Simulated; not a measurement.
Two isomers of C2H8FNSi: A = `C[SiH2]NCF`, B = `CC(F)[SiH2]N`.

Calculated with an electronic-structure code (gas phase, PBE0-D4/def2-TZVP geometries, no zero-point term in ΔE). CCSD(T)/CBS is the MP2 limit (def2-TZVPP, def2-QZVPP) plus CCSD(T) − MP2 in def2-TZVPP, frozen cores. DFT in def2-TZVPP. B3LYP here is the variant with VWN-RPA as its local correlation; programs differ in this. One conformer a species, not always the lowest.

(1) Which isomer does CCSD(T)/CBS put lower? Give the gap. (Estimate.)

(2) Give E(B) − E(A) in kcal/mol with r2SCAN-D4, MP2/def2-TZVPP, CCSD/def2-TZVPP, HF/def2-TZVPP, B3LYP-D4, CCSD(T)/def2-TZVPP, ωB97M-V. (Best estimate.)

Largest T1 diagnostic: 0.011.

Results:

(1) Computed: A, by 4.0 kcal/mol.

(2) The calculation gave: r2SCAN-D4 5.0, MP2/def2-TZVPP 5.2, CCSD/def2-TZVPP 4.8, HF/def2-TZVPP 5.1, B3LYP-D4 4.8, CCSD(T)/def2-TZVPP 4.9, ωB97M-V 4.5. None reverses the order clearly.

Wall times of runs on species here (13 atoms): PBE0-D4/def2-TZVPP single point (2 runs), 3.5 to 3.6 s each; CCSD(T)/def2-TZVPP single point (2 runs), 4.6 to 4.9 min each. They ran on 4 threads of Arm Neoverse V1. The hosts were shared, and the program was a development build.
